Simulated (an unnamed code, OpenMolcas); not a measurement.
# The same job for the unnamed code

OpenMolcas 26.06 runs this on C2H3AlF2 (SMILES C=[CH][Al]([F])[F]):

mol.xyz:
```
8

C      0.445300     0.001300     1.323800
C     -0.228200    -0.569400     0.322600
Al    -0.280600     0.251400    -1.407900
F     -1.090500    -0.401900    -2.677800
F      0.509600     1.669800    -1.660300
H      0.981300     0.938700     1.198400
H      0.494600    -0.438800     2.317600
H     -0.739400    -1.508200     0.528100
```

run.input:
```
&GATEWAY
  BasLib=$CurrDir
  Coord=mol.xyz
  Basis=3-21G
  Group=NoSym

&SEWARD

&SCF
  Thresholds=1e-10 1e-07 1e-07 1e-05
  PrOrbitals=0

&ALASKA
```

```bash
$ export MOLCAS_MEM=1860
$ pymolcas run.input > run.log
```

(Basis files named in the input come from the Basis Set Exchange and aren't shown.)

The shape is that of a PBE0-D4/def2-TZVP optimisation.

It gives a total energy of -515.595988 Eh.

**Question.** Write the same calculation for the unnamed code as an input file of the program's own, asking for the energy.

**Answer.** For example:

job.yaml:
```yaml
basis:
  gaussian:
    orbitals: 3-21G.json
crystal:
  periodic: [false, false, false]
  atoms:
    - {symbol: C, position_ang: [0.445300, 0.001300, 1.323800]}
    - {symbol: C, position_ang: [-0.228200, -0.569400, 0.322600]}
    - {symbol: Al, position_ang: [-0.280600, 0.251400, -1.407900]}
    - {symbol: F, position_ang: [-1.090500, -0.401900, -2.677800]}
    - {symbol: F, position_ang: [0.509600, 1.669800, -1.660300]}
    - {symbol: H, position_ang: [0.981300, 0.938700, 1.198400]}
    - {symbol: H, position_ang: [0.494600, -0.438800, 2.317600]}
    - {symbol: H, position_ang: [-0.739400, -1.508200, 0.528100]}
hamiltonian:
  xc: hf
accuracy: high
output: {orbitals: {seedname: orbitals}}
```

```bash
$ dft run job.yaml --threads 1 --pin off --max-ram 3480MiB --events-out events.jsonl --progress --plain --runs-dir runs
```

(Basis files named in the input come from the Basis Set Exchange and aren't shown.)

Its energy is -515.595988 Eh, the same as the first but for the last digit, at most.

Wall times with 8 atoms in the input: unnamed code, 0.4 s on one thread of AMD EPYC 9R45 (Zen 5). The hosts were shared with other jobs. The unnamed code was a development build.
